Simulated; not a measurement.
`FCBCl` + `[F][Mg][O][SiH3]` → `FCB(Cl)O[SiH3]` + `[F][MgH]`  (redistribution)

Program: an electronic-structure code. Geometries: PBE0-D4/def2-TZVP. ΔE: electronic, gas phase. CCSD(T)/CBS is the MP2 limit (def2-TZVPP, def2-QZVPP) plus CCSD(T) − MP2 in def2-TZVPP, frozen cores. Functionals use def2-TZVPP. B3LYP here is the variant with VWN-RPA as its local correlation; programs differ in this. For Mg outer-core shells are correlated without core-valence functions, which leaves a few kJ/mol of doubt a bond. One conformer a species, not always the lowest.

CCSD(T)/CBS gives +13.3 kJ/mol.

Another level gave +14.3 kJ/mol. Which?
A. PBE0/def2-TZVPP
B. SCS-MP2/def2-TZVPP
C. B3LYP/def2-TZVPP
D. ωB97M-V/def2-TZVPP

B. SCS-MP2/def2-TZVPP 14.3, B3LYP 8.9, PBE0 3.6, ωB97M-V -1.0 kJ/mol.

Largest T1 diagnostic among the species: 0.012.

The D4 term adds −8.3 kJ/mol with B3LYP and −4.7 kJ/mol with PBE0; it sums over pairs of atoms, weighted by their polarisabilities, and B3LYP, whose exchange is more repulsive, gets the larger term.

CCSD(T)/CBS has its own doubt, a few kJ/mol and more with outer-core shells, so smaller differences from it don't rank the levels.

Wall times of runs on species here (3 to 11 atoms): PBE0-D4/def2-TZVPP single point (4 runs), 0.35 to 3.2 s each on 2 to 4 threads; PBE0-D4/def2-TZVP vibrational analysis (3 runs), 5.5 to 77 s each on 2 threads. They ran on Arm Neoverse V1 or Arm Neoverse V2 (where recorded). Some hosts were shared, so the times are rough. The program was a development build.
